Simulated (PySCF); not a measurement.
## Orbital picture of AtC⁺

M06 at R = 2.011 Å; basis At def2-SVPD with ECP60, C def2-SVPD; scalar-relativistic core potentials; PySCF 2.14. State: ¹Σ⁺ (singlet), closed shell. Only the outer orbitals are listed, counted within each symmetry, core potentials removing the inner ones.

```
orbital  occ.  ε (eV)  on At (%)           main shells (%)
     5σ     2  -29.96         81           80 At s, 14 C s
     6σ     2  -22.63         36  63 C s, 18 At p, 17 At s
     3π     2  -15.54         73           73 At p, 25 C p
     3π     2  -15.54         73           73 At p, 25 C p
     7σ     2  -15.38         33   42 C p, 33 At p, 24 C s
     4π     0  -10.21         31           70 C p, 26 At p
     4π     0  -10.21         31           70 C p, 26 At p
     8σ     0   -6.88         68  51 At p, 32 C p, 16 At d
```

Task: Which are the highest filled and the lowest empty level, where do they sit, and how wide is the gap?

Result: Highest filled 7σ at -15.38 eV (in %: 42 C p, 33 At p, 24 C s); lowest empty 4π at -10.21 eV (in %: 70 C p, 26 At p); the gap at M06 is 5.17 eV.

```json
{
 "bond order (Mayer)": "2.46",
 "⟨S²⟩": "0.000",
 "charge on At (Mulliken, basis-dependent)": "1.06",
 "charge on At (Löwdin, basis-dependent)": "1.26",
 "dipole moment (positive dipole points towards C; it is taken about the centre of mass and depends on that origin)": "-0.47 D"
}
```

Spin–orbit coupling is left out, which matters for elements this heavy, above all for dissociation energies.
